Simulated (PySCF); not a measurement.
Results of a calculation; reference values are marked as such.
## CH7FGe2N

The system: CH7FGe2N, a small molecule (built as: C site whose three back bonds go to GeH3, GeH3, F; end group NH); neutral, doublet. The structure, one conformer, was relaxed in the gas phase by PBE0-D3(BJ)/def2-SVP. No frequency run checks that it is a minimum.

SMILES: [NH][C](F)([GeH3])[GeH3]

```xyz
12

C    -0.555    0.029   -0.275
Ge   -0.259   -0.094    1.712
Ge    1.201    0.256   -1.233
F    -1.290    1.205   -0.503
N    -1.139   -1.124   -0.699
H     0.645   -1.300    1.999
H     0.409    1.209    2.185
H    -1.638   -0.264    2.367
H     0.890    0.339   -2.734
H     1.853    1.559   -0.741
H     2.094   -0.951   -0.914
H    -2.050   -0.906   -1.122
```
Atom numbers follow the order of the file, from 1.

EPR values by unrestricted B3LYP, IGLO-III on C F N, def2-TZVP-core on Ge, pcH-1 on H (-core: s and p functions uncontracted, three tight s functions added).

Predict g and the largest hyperfine couplings. Where does the spin sit?

g = 2.0016, 2.0026, 2.0068. The spin sits on N5 (79 %, bonded to 1 C + 1 H) by Mulliken populations.
```json
{"atom": "N5", "isotope": "14N", "isotropic (MHz)": "26.6", "dipolar, principal values (MHz)": "-34.7, -34.4, 69.1"}
{"atom": "H12", "isotope": "1H", "isotropic (MHz)": "-48.4", "dipolar, principal values (MHz)": "-42.0, -5.8, 47.8"}
{"atom": "Ge2", "isotope": "73Ge", "isotropic (MHz)": "-67.7", "dipolar, principal values (MHz)": "-12.9, 6.2, 6.7"}
{"atom": "Ge3", "isotope": "73Ge", "isotropic (MHz)": "-67.4", "dipolar, principal values (MHz)": "-12.9, 6.2, 6.7"}
{"atom": "C1", "isotope": "13C", "isotropic (MHz)": "-34.2", "dipolar, principal values (MHz)": "-9.3, -0.8, 10.1"}
{"atom": "F4", "isotope": "19F", "isotropic (MHz)": "-11.7", "dipolar, principal values (MHz)": "-26.0, -22.1, 48.2"}
```

How do the isotropic couplings move with BHandHLYP?

N5 26.6 to 39.7 MHz, H12 -48.4 to -61.9 MHz, Ge2 -67.7 to -63.4 MHz, Ge3 -67.4 to -63.1 MHz.

Hyperfine couplings lack scalar relativity, which matters from Cu on.

Cost: of two timed runs behind this (inputs of 12 atoms), the shorter took 6 min of wall time and the longer 6.2 min, on one thread of Arm Neoverse V2. The hosts were shared, so the times are rough.
